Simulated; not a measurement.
The numbers below are computed, except where a source is named.
Correlation energies from several functionals, in hartree. Species: In3+ [Kr] 4d10; Hg2+ [Xe] 4f14 5d10. Code: a radial shooting solver on a logarithmic mesh with Libxc functionals. Model: non-relativistic Kohn-Sham, r2SCAN, spin-polarised, spherical densities, point nucleus; meta-GGA in the generalised Kohn-Sham scheme. Every spin shell is full or empty, so the densities are truly spherical. Functionals are evaluated on that one density, not self-consistently.

[
 {"functional": "PW92", "In3+": "-4.5296", "Hg2+": "-8.2446"},
 {"functional": "VWN5", "In3+": "-4.5497", "Hg2+": "-8.2784"},
 {"functional": "PZ", "In3+": "-4.5274", "Hg2+": "-8.2510"},
 {"functional": "Chachiyo", "In3+": "-4.4711", "Hg2+": "-8.1552"},
 {"functional": "PBE", "In3+": "-2.5241", "Hg2+": "-4.8614"},
 {"functional": "PBEsol", "In3+": "-2.8500", "Hg2+": "-5.4341"},
 {"functional": "OP (B88)", "In3+": "-2.3339", "Hg2+": "-4.2150"},
 {"functional": "TPSS", "In3+": "-2.5259", "Hg2+": "-4.8590"},
 {"functional": "revTPSS", "In3+": "-2.5531", "Hg2+": "-4.8975"},
 {"functional": "SCAN", "In3+": "-2.4966", "Hg2+": "-4.8749"},
 {"functional": "r2SCAN", "In3+": "-2.5096", "Hg2+": "-4.8878"},
 {"functional": "B95", "In3+": "-3.0811", "Hg2+": "-6.0286"},
 {"functional": "Tao-Mo", "In3+": "-2.4388", "Hg2+": "-4.7536"}
]

Cost: of two timed runs behind this, the shorter took 0.27 s of wall time and the longer 0.37 s, on one thread (processor not recorded).
